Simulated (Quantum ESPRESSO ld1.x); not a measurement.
The numbers below are computed, except where a source is named.
Pa2+, configuration [Rn] 5f2 6d0.75 7d0.25 (fractional occupations, a model configuration).

Code: ld1.x of Quantum ESPRESSO 7.5. Model: Dirac Kohn-Sham, relativistic LDA (MacDonald-Vosko exchange, VWN5 correlation), spin-unpolarised, spherical densities, point nucleus; open shells are shared between the two j in proportion to 2j + 1.

Energy parts (eV):
total: -740763
kinetic: 899422
electron-nucleus: -1905540
Hartree: 275945
exchange-correlation: -10589

Orbitals (lengths in bohr, moments of r in powers of bohr; <r^-3> diverges for s and p1/2; r(max) is where P^2 peaks):
orbital      occ.  eigenvalue (eV)    r(max)   <1/r>  <r^-3>
1s1/2           2          -111928  0.008322   120.0       -
2s1/2           2         -20847.8   0.04958   30.24       -
2p1/2           2         -20099.9   0.03551   30.11       -
2p3/2           4         -16528.7   0.04427   22.43   33590
3s1/2           2         -5256.23    0.1398   11.02       -
3p1/2           2         -4916.47    0.1295   10.91       -
3p3/2           4         -4094.94    0.1469   8.877    8296
3d3/2           4         -3555.77    0.1129   8.789    1479
3d5/2           6         -3387.10    0.1176   8.372    1147
4s1/2           2         -1338.82    0.3111   4.723       -
4p1/2           2         -1186.23    0.3071   4.610       -
4p3/2           4         -972.853    0.3413   3.906    2175
4d3/2           4         -729.074    0.3289   3.730   362.9
4d5/2           6         -689.497    0.3388   3.583   273.9
4f5/2           6         -367.817    0.2885   3.314   67.17
4f7/2           8         -357.568    0.2928   3.259   62.96
5s1/2           2         -305.964    0.6485   2.089       -
5p1/2           2         -247.148    0.6681   1.976       -
5p3/2           4         -197.119    0.7402   1.716   507.7
5d3/2           4         -111.152    0.8034   1.492   69.16
5d5/2           6         -103.743    0.8275   1.437   51.46
5f5/2    0.857143         -16.8123     1.101  0.8874   5.132
5f7/2     1.14286         -16.0762     1.123  0.8643   4.670
6s1/2           2         -59.4499     1.387  0.8800       -
6p1/2           2         -42.5490     1.516  0.7787       -
6p3/2           4         -34.2737     1.709  0.6736   81.25
6d3/2         0.3         -15.4545     2.287  0.4676   6.335
6d5/2        0.45         -14.7863     2.373  0.4496   4.630
7d3/2         0.1          -6.3099     6.338  0.1896   1.155
7d5/2        0.15          -6.1850     6.493  0.1861  0.8879

The highest occupied level is 7d5/2 at -6.185 eV. Summed over all electrons, <r^2> = 72.73 bohr^2, which gives a Langevin (diamagnetic) susceptibility term of -57.6 x 10^-6 cm^3/mol.

Run time: the calculation behind this took 1.3 s of wall time on one thread of Intel Xeon at 2.6 GHz. The host was shared, so the time is rough.
